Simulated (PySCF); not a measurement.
Compound: Pt(PH3)2(C2F4), C₂H₆F₄P₂Pt (singlet state).
Bonds: Pt1–P2, Pt1–P6, Pt1–C10, Pt1–C13, C10–F11, C10–F12, C10–C13, C13–F14, C13–F15. Hydrogens: H3, H4, H5 on P2; H7, H8, H9 on P6.

Computed by this run: PySCF 2.14.0, PBE0-D3(BJ)/def2-SVP geometry optimisation, gas phase, def2 core potentials past Kr; density fitting, grid level 1; the optimiser is geomeTRIC in internal coordinates, started from a GFN2-xTB structure with every atom displaced at random (about 0.03 Å).

Step 0: E = -34828.7093 eV
```
atom  x, y, z in Å  |  force x, y, z in eV/Å
Pt1     0.0088   -0.0796    0.0124   -1.462   2.316  -0.154
P2      2.2520    0.2799   -0.0248    0.537   1.325  -1.070
H3      2.9147   -0.4315    0.9035    0.972  -1.062   1.438
H4      3.1519    1.4413    0.0625   -0.845  -0.404   0.006
H5      2.9329   -0.2596   -1.1342   -0.011  -0.148  -0.294
P6     -0.9791    2.1524    0.0679    2.286  -2.008   0.811
H7     -0.7290    2.9756    1.1526    0.120   0.397   0.838
H8     -2.2945    2.3165    0.0360   -2.571   0.045   0.005
H9     -0.7115    3.1119   -0.8309    0.539   1.362  -1.604
C10    -0.2963   -2.0070   -0.0384   -1.099  -0.895  -0.509
F11     0.0830   -2.7613    1.0145   -0.329   0.132  -0.236
F12     0.0641   -2.6524   -1.1894   -0.347   0.162   0.588
C13    -1.6532   -1.2969   -0.0370    3.045  -1.496   2.600
F14    -2.3725   -1.4488    1.1334    0.350   0.251  -1.189
F15    -2.4041   -1.4168   -1.0840   -1.186   0.023  -1.229
```

Step 1: E = -34829.3644 eV
```
atom  x, y, z in Å  |  force x, y, z in eV/Å
Pt1    -0.0393   -0.0586    0.0095   -0.569   0.656  -0.196
P2      2.2401    0.3219   -0.0264    0.465  -0.272   0.064
H3      2.9781   -0.3907    0.9618   -0.030   0.054  -0.060
H4      2.9969    1.5258    0.0577   -0.121   0.108   0.029
H5      2.9207   -0.1933   -1.1644   -0.065   0.000   0.027
P6     -0.9049    2.1881    0.0751    0.141  -0.275   0.045
H7     -0.6310    3.0023    1.2122   -0.032  -0.070  -0.043
H8     -2.3152    2.3630    0.0541    0.061   0.002  -0.008
H9     -0.5788    3.1691   -0.9073   -0.017  -0.114   0.024
C10    -0.3272   -2.0653   -0.0415   -0.223  -0.392  -0.439
F11     0.0104   -2.8262    1.0124   -0.045   0.184  -0.003
F12    -0.0099   -2.7339   -1.1762    0.003   0.205   0.246
C13    -1.6205   -1.3790   -0.0359    0.827  -0.213   1.264
F14    -2.3464   -1.5089    1.1026    0.030   0.085  -0.360
F15    -2.4057   -1.4905   -1.0898   -0.425   0.044  -0.590
```

Step 2: E = -34829.4162 eV
```
atom  x, y, z in Å  |  force x, y, z in eV/Å
Pt1    -0.0506   -0.0370    0.0078   -0.115   0.348  -0.108
P2      2.2527    0.3099   -0.0255    0.186  -0.169   0.089
H3      3.0002   -0.3936    0.9635   -0.056   0.073  -0.082
H4      2.9744    1.5341    0.0562   -0.024   0.054   0.008
H5      2.9218   -0.2045   -1.1684   -0.015   0.016   0.016
P6     -0.9039    2.1576    0.0786   -0.038  -0.058  -0.004
H7     -0.6347    2.9683    1.2176   -0.016  -0.015  -0.044
H8     -2.3179    2.3281    0.0567    0.119   0.011  -0.010
H9     -0.5792    3.1275   -0.9161   -0.025  -0.079   0.069
C10    -0.3325   -2.0525   -0.0434    0.041  -0.247  -0.288
F11     0.0073   -2.7981    1.0172    0.003   0.016   0.077
F12    -0.0048   -2.7106   -1.1725    0.010   0.014   0.068
C13    -1.6109   -1.3653   -0.0276    0.071   0.004   0.581
F14    -2.3496   -1.4865    1.0931   -0.019   0.011  -0.081
F15    -2.4052   -1.4536   -1.0931   -0.120   0.019  -0.291
```

Q: Estimate the geometry and energy of step 3. (The exact step hangs on the optimiser's Hessian estimate; all steps are aligned on step 2, rigid shifts and turns removed.)

A: E = -34829.4268 eV, largest force 0.161 eV/Å
```
atom  x, y, z in Å  |  force x, y, z in eV/Å
Pt1    -0.0559   -0.0285    0.0056    0.031  -0.045  -0.019
P2      2.2601    0.3112   -0.0251   -0.010  -0.033   0.022
H3      3.0152   -0.3769    0.9623   -0.017   0.023  -0.019
H4      2.9544    1.5529    0.0547   -0.004  -0.002   0.000
H5      2.9290   -0.1946   -1.1700    0.016   0.012   0.001
P6     -0.8967    2.1408    0.0818   -0.075   0.035   0.001
H7     -0.6257    2.9535    1.2166    0.000   0.014  -0.010
H8     -2.3062    2.3211    0.0576    0.041   0.011  -0.005
H9     -0.5695    3.1014   -0.9158   -0.001  -0.011   0.020
C10    -0.3396   -2.0586   -0.0458    0.009  -0.013  -0.134
F11     0.0000   -2.7966    1.0212    0.004   0.001   0.038
F12    -0.0114   -2.7176   -1.1705   -0.015  -0.016   0.030
C13    -1.6145   -1.3622   -0.0192   -0.046  -0.001   0.154
F14    -2.3650   -1.4882    1.0888    0.021   0.013  -0.015
F15    -2.4069   -1.4340   -1.0983    0.045   0.012  -0.064
```

The energy changes by -0.0105 eV. The first-order estimate −F·Δx gives -0.0203 eV and the mean of the old and new forces, exact on a quadratic surface, -0.0110 eV. The step makes an angle of 70° with the force vector and moves no atom by more than 0.028 Å.

What follows is the cost of the whole optimisation. Time: 3.0 min; peak memory 0.83 GiB. Hardware: one thread, Arm Neoverse V1 (aarch64) (shared host).
